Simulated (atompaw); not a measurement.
Building the PAW (atompaw) potential for germanium (Ge) (PBEsol, scalar-relativistic).

```json
{
  "Element": "Ge (Z = 32)",
  "Generator": "atompaw 4.2.0.5",
  "Type": "PAW",
  "Functional": "PBEsol",
  "Relativity": "scalar-relativistic",
  "Frozen core": "[Ar] 3d10",
  "Valence charge": "4",
  "Reference configuration": "4s2 4p0 (charge +2)",
  "Partial waves": "4s (bound): rc 1.90 bohr; 4s channel at -1.85 Ry: rc 1.90 bohr; 4p (bound, empty): rc 1.90 bohr; 4p channel at -0.5 Ry: rc 1.90 bohr; 4d channel at 0.5 Ry: rc 1.90 bohr; 4d channel at 2.4 Ry: rc 1.90 bohr",
  "Local potential": "bessel scheme, radius 1.55 bohr",
  "Core correction": "smooth core density matched at 1.75 bohr",
  "Augmentation charge": "sinc compensation charge, radius 1.50 bohr; PAW radius 1.90 bohr; waves and projectors: custom polynom gramschmidtortho"
}
```

All-electron outer shells of the reference configuration (PBEsol, scalar-relativistic, ld1.x):

```json
{"shell": "4s", "level (eV)": "-29.28", "outermost node (bohr)": "0.77", "outermost maximum (bohr)": "1.66"}
{"shell": "4p", "level (eV)": "-19.80", "outermost node (bohr)": "0.81", "outermost maximum (bohr)": "1.96"}
```

Problem. Estimate the cutoffs (Ry, on a coarse ladder) from which the occupation-weighted sum of valence levels, in a spherical-Bessel basis at the reference potential, stays within 10 and 1 mRy of its value at 400 Ry.

Solution. 12 Ry and 18 Ry.

Problem. Does the potential have ghost states?

Solution. No extra level below or beside the all-electron valence levels (s, p, d, f tested).

Problem. Is the overlap operator S = 1 + Σ q|β⟩⟨β| positive definite (Bessel basis up to 400 Ry)?

Solution. Yes: its lowest eigenvalue is 0.21 (s channel).

Run time: the atompaw run behind this took 2.1 s of wall time on one thread (processor not recorded).
